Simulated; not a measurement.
```yaml
crystal:
  periodic: [false, false, false]
  atoms:
    - {symbol: In, position_ang: [0.911010, 1.870954, -0.918794]}
    - {symbol: C, position_ang: [0.052217, 3.768612, -1.503905]}
    - {symbol: C, position_ang: [2.837433, 0.916793, -0.922744]}
    - {symbol: O, position_ang: [-0.436973, 0.445274, -1.853512]}
    - {symbol: In, position_ang: [-0.883155, -1.616477, -1.338894]}
    - {symbol: C, position_ang: [-2.870228, -1.888157, -2.151234]}
    - {symbol: C, position_ang: [1.019028, -2.617804, -1.388008]}
    - {symbol: O, position_ang: [-1.288955, -1.258851, 0.765691]}
    - {symbol: In, position_ang: [-0.118206, -0.207419, 2.261444]}
    - {symbol: C, position_ang: [-1.614683, 0.389527, 3.705253]}
    - {symbol: C, position_ang: [1.793797, -1.190906, 2.250395]}
    - {symbol: O, position_ang: [0.167491, 1.609263, 1.104063]}
    - {symbol: H, position_ang: [-1.030717, 3.781273, -1.301019]}
    - {symbol: H, position_ang: [0.518298, 4.597100, -0.949021]}
    - {symbol: H, position_ang: [0.205056, 3.950869, -2.578571]}
    - {symbol: H, position_ang: [3.046106, 0.483761, -1.912669]}
    - {symbol: H, position_ang: [3.630447, 1.640374, -0.681585]}
    - {symbol: H, position_ang: [2.856377, 0.114589, -0.171114]}
    - {symbol: H, position_ang: [-1.204631, 0.889486, -2.230340]}
    - {symbol: H, position_ang: [-3.532336, -1.066565, -1.833526]}
    - {symbol: H, position_ang: [-3.306619, -2.837614, -1.805273]}
    - {symbol: H, position_ang: [-2.845002, -1.906939, -3.251507]}
    - {symbol: H, position_ang: [1.828501, -1.881605, -1.282570]}
    - {symbol: H, position_ang: [1.154798, -3.152469, -2.339240]}
    - {symbol: H, position_ang: [1.086040, -3.343983, -0.565116]}
    - {symbol: H, position_ang: [-2.234500, -1.166747, 0.926504]}
    - {symbol: H, position_ang: [-2.476443, 0.853331, 3.199076]}
    - {symbol: H, position_ang: [-1.975166, -0.478764, 4.277607]}
    - {symbol: H, position_ang: [-1.199095, 1.117864, 4.418233]}
    - {symbol: H, position_ang: [1.858830, -1.928534, 3.063106]}
    - {symbol: H, position_ang: [2.599562, -0.454042, 2.379738]}
    - {symbol: H, position_ang: [1.936691, -1.711890, 1.293176]}
    - {symbol: H, position_ang: [-0.485004, 2.279685, 1.334355]}
basis:
  gaussian: {orbitals: def2-TZVP, initial_orbitals: start.molden}
hamiltonian: {xc: pbe0, dispersion: d4}
scf: {omitted_lower_state_checks: [starts]}
output: {orbitals: {seedname: orbitals}}
```

The file start.molden holds the orbitals of an earlier run on this structure, at another level or in another basis.

```sh
$ dft run in.yaml --threads 4 --pin off --events-out ev --progress --plain --max-ram 6963MiB
```

(1) Does this run fit into the memory that it is given?

Answers

(1) No. It has 555 basis functions, and the program plans for 7.42 GiB where 6.79 GiB are given.

The PBE0-D4/def2-TZVP single point behind this (33 atoms in its input) lasted 23 s of wall time on 4 threads of Arm Neoverse V2. The host was shared, so the time is rough. The program was a development build.
